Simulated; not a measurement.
The thorium ion Th+, configuration [Rn] 6d0.5 7s1.5 7p1 (fractional occupations, a model configuration). Calculated with a radial shooting solver on a logarithmic mesh with Libxc functionals: scalar-relativistic Kohn-Sham, PBE, spin-polarised, spherical densities, finite nucleus; open shells are filled with parallel spins first (spin-orbit coupling, left out, can overturn this in heavy ions); Fermi nuclear charge, rms radius 5.7848 fm.

Radial electron density D(r) = 4 pi r^2 rho(r):

r (bohr),D(r) (e/bohr),spin D(r)
0.0007707,13.80,0.000192
0.0009116,17.36,0.000241
0.00107,21.50,0.000296
0.001255,26.47,0.000362
0.001473,32.40,0.000439
0.001729,39.38,0.000528
0.002045,47.89,0.000633
0.0024,57.14,0.000742
0.002816,67.39,0.000857
0.003305,78.44,0.000972
0.003879,89.91,0.00108
0.004588,101.8,0.00117
0.005384,112.2,0.00122
0.006319,120.7,0.00124
0.007415,126.6,0.00120
0.008771,129.1,0.00113
0.01029,127.8,0.00105
0.01208,123.7,0.00103
0.01418,118.2,0.00115
0.01663,114.2,0.00153
0.01968,114.8,0.00230
0.02309,122.2,0.00339
0.0271,136.5,0.00469
0.0318,154.4,0.00586
0.03732,169.7,0.00651
0.04415,175.7,0.00644
0.0518,168.6,0.00610
0.06079,153.3,0.00668
0.07134,140.6,0.00943
0.08372,140.7,0.0142
0.09904,154.7,0.0182
0.1162,167.4,0.0164
0.1364,162.4,0.00808
0.16,137.5,0.000335
0.1878,110.1,0.00435
0.2222,101.2,0.0232
0.2607,111.9,0.0384
0.306,119.6,0.0317
0.3591,106.6,0.00975
0.4214,78.01,0.00433
0.4984,51.71,0.0355
0.5849,40.24,0.0727
0.6864,36.36,0.0760
0.8055,31.22,0.0475
0.9453,23.18,0.0335
1.118,15.55,0.0672
1.312,11.26,0.123
1.54,8.820,0.165
1.807,6.625,0.197
2.138,4.273,0.259
2.509,2.555,0.365
2.944,1.612,0.488
3.455,1.182,0.569
4.054,0.8948,0.543
4.796,0.5747,0.398
5.628,0.2999,0.227
6.604,0.1236,0.102
7.75,0.03974,0.0351
9.095,0.009487,0.00881
10.76,0.001421,0.00137
12.63,0.0001506,0.000148

D(r) has 4 maxima, at r = 0.00898, 0.0438, 0.122, 0.304 bohr, and minima at 0.0179, 0.0773, 0.217 bohr, inside which lie 1.85, 10.88, 30.17 electrons.

The run behind this took 0.37 s of wall time on one thread (processor not recorded).
